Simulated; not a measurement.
Harmonic frequencies (cm⁻¹) at PBE0-D4/def2-TZVP from the program: 52, 104, 134, 215, 294, 499, 593, 632, 710, 747, 787, 827, 892, 931, 1056, 1127, 1196, 1247, 1314, 1430, 1461, 2221, 2235, 3049, 3091, 3103, 3154.

Each molecule was computed in one conformer, which needn't be the lowest.

(1) Which molecule is it?
A. `CC(F)([SiH3])Cl`
B. `B/N=C(/O)[SiH3]`
C. `FC[SiH2]CCl`
D. `C[Si](C)(F)Cl`

Results:

(1) C.

Wall times of runs on species here: PBE0-D4/def2-TZVP vibrational analysis (4 runs), 2.2 to 2.9 min each. They ran on 4 threads of Arm Neoverse V1 or Arm Neoverse V2. Shared hosts; development build.
